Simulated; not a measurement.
All-electron atom: Mn2+ in [Ar] 3d5 (the NIST ground configuration). Method: scalar-relativistic Kohn-Sham, r2SCAN, spin-unpolarised, spherical densities, finite nucleus; meta-GGA in the generalised Kohn-Sham scheme; Fermi nuclear charge, rms radius 3.7057 fm; computed with a radial shooting solver on a logarithmic mesh with Libxc functionals.

Radial electron density D(r) = 4 pi r^2 rho(r):

```
   r/bohr * D(r) (the largest magnitude, 32.9, reaches the edge; | marks zero)
 0.002911 | *
 0.003701 |  *
 0.004743 |   *
 0.006029 |     *
 0.007665 |        *
 0.009822 |             *
  0.01249 |                  *
    0.016 |                          *
  0.02034 |                                 *
  0.02607 |                                         *
  0.03314 |                                               *
  0.04246 |                                                 *
  0.05398 |                                               *
  0.06862 |                                          *
  0.08794 |                                      *
   0.1118 |                                        *
   0.1433 |                                               *
   0.1821 |                                                      *
   0.2334 |                                                   *
   0.2967 |                                     *
   0.3802 |                       *
   0.4833 |                  *
   0.6144 |                      *
   0.7873 |                        *
    1.001 |                  *
    1.283 |          *
     1.63 |    *
    2.089 | *
    2.656 *
    3.404 *
    4.327 *
```

D(r) has 3 maxima, at r = 0.0421, 0.196, 0.733 bohr, and minima at 0.0938, 0.468 bohr, inside which lie 2.13, 10.60 electrons.

The run behind this took 0.06 s of wall time on one thread (processor not recorded).
